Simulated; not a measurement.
Neutral rutherfordium, configuration [Rn] 5f14 6d2 7s2.

All-electron calculation, scalar-relativistic Kohn-Sham, PBE, spin-polarised, spherical densities, point nucleus; open shells are filled with parallel spins first (spin-orbit coupling, left out, can overturn this in heavy ions); hard spherical wall at 2 bohr. Program: a radial shooting solver on a logarithmic mesh with Libxc functionals.

Energy parts (eV):
| part | energy |
|---|---|
| total | -1047692.64 |
| kinetic | 1325272.38 |
| electron-nucleus | -2746225.71 |
| Hartree | 389559.60 |
| exchange-correlation | -16298.91 |

Orbitals (lengths in bohr, moments of r in powers of bohr; r(max) is where P^2 peaks):
orbital,occ.,eigenvalue (eV),r(max),<r^2>
1s up,1,-158229.5,0.006308,0.0001797
1s down,1,-158229.5,0.006308,0.0001797
2s up,1,-31025.32,0.03932,0.002643
2s down,1,-31025.13,0.03932,0.002643
2p up,3,-24323.53,0.03521,0.002577
2p down,3,-24323.36,0.03521,0.002577
3s up,1,-8067.516,0.1126,0.01705
3s down,1,-8067.441,0.1126,0.01705
3p up,3,-6259.948,0.1191,0.01950
3p down,3,-6259.868,0.1191,0.01950
3d up,5,-5006.039,0.09806,0.01646
3d down,5,-5005.902,0.09806,0.01646
4s up,1,-2141.191,0.2498,0.07690
4s down,1,-2141.031,0.2498,0.07690
4p up,3,-1555.749,0.2741,0.09400
4p down,3,-1555.604,0.2741,0.09400
4d up,5,-1078.048,0.2766,0.1015
4d down,5,-1077.874,0.2766,0.1015
4f up,7,-607.3533,0.2352,0.09447
4f down,7,-607.1816,0.2352,0.09445
5s up,1,-451.4533,0.5050,0.3097
5s down,1,-451.0270,0.5050,0.3097
5p up,3,-263.3717,0.5714,0.4107
5p down,3,-263.0009,0.5715,0.4108
5d up,5,-98.8791,0.6366,0.5586
5d down,5,-98.5249,0.6368,0.5577
6s up,1,-16.0278,1.065,1.304
6s down,1,-14.9023,1.061,1.297
6p up,3,35.0020,1.241,1.564
6p down,3,36.5818,1.237,1.559
5f up,7,49.4877,0.7638,0.9313
5f down,7,50.1583,0.7628,0.9236
6d up,2,93.4111,1.379,1.728
6d down,0,95.2217,1.378,1.725
7s up,1,162.4563,1.569,1.750
7s down,1,163.7745,1.569,1.755
6f up,0,171.2176,1.496,1.652
6f down,0,172.8327,1.495,1.658
7p up,0,226.8600,1.621,1.700
7p down,0,227.9958,1.621,1.704
7d up,0,301.8043,1.660,1.640
7d down,0,302.8768,1.660,1.642

The highest occupied level is 7s down at 163.77 eV. The configuration is held as typed, so some empty levels lie below it. The density falls to 0.001 e/bohr^3 at r = 1.98 bohr. The pressure on the wall is 31700 GPa. Summed over all electrons, <r^2> = 43.97 bohr^2, which gives a Langevin (diamagnetic) susceptibility term of -34.8 x 10^-6 cm^3/mol.

Run time: the run behind this took 0.4 s (wall time) on one thread (processor not recorded).
